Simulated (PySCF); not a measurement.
PySCF 2.14 output of an unrestricted LDA calculation on a single atom or ion in cc-pVDZ-X2C, with the spin-free X2C one-electron Hamiltonian (Gaussian nucleus):

```
SCF conv_tol = 1e-09
number electrons alpha = 52  beta = 49
    P. A. M. Dirac.,  Math. Proc. Cambridge Philos. Soc. 26, 376 (1930)
    F. Bloch.,  Z. Phys. 57, 545 (1929)
    S. H. Vosko, L. Wilk, and M. Nusair.,  Can. J. Phys. 58, 1200 (1980)
cycle= 1 E= -35626.2478948305  delta_E= -0.0277  |g|= 0.242  |ddm|= 1.08
cycle= 2 E= -35626.2347377524  delta_E= 0.0132  |g|= 0.397  |ddm|= 0.36
cycle= 3 E= -35626.2549375348  delta_E= -0.0202  |g|= 0.0118  |ddm|= 0.247
cycle= 4 E= -35626.2549653118  delta_E= -2.78e-05  |g|= 0.000914  |ddm|= 0.0559
cycle= 5 E= -35626.2549658142  delta_E= -5.02e-07  |g|= 0.000165  |ddm|= 0.00428
cycle= 6 E= -35626.2549658596  delta_E= -4.53e-08  |g|= 3.82e-05  |ddm|= 0.00219
cycle= 7 E= -35626.2549658628  delta_E= -3.26e-09  |g|= 1.56e-05  |ddm|= 0.00044
cycle= 8 E= -35626.2549658629  delta_E= -1.16e-10  |g|= 4.2e-07  |ddm|= 7.15e-05
converged SCF energy = -35626.2549658629  <S^2> = 3.7602261  2S+1 = 4.0051098
```

The run itself started from symmetry-adapted Hartree-Fock orbitals and held the occupation by maximum overlap, on a logarithmic radial grid, so the iterations belong to that start.

Question: Which element, charge and spin multiplicity is this?

Answer: Md (mendelevium, neutral), multiplicity 4; the state was [Rn] 5f12 7s2 7p1, one real determinant (an excited configuration).

⟨L²⟩ = 26.04 against 42 for a pure I term, so this real determinant mixes terms. Spin-orbit coupling, absent here, splits the open shell strongly.
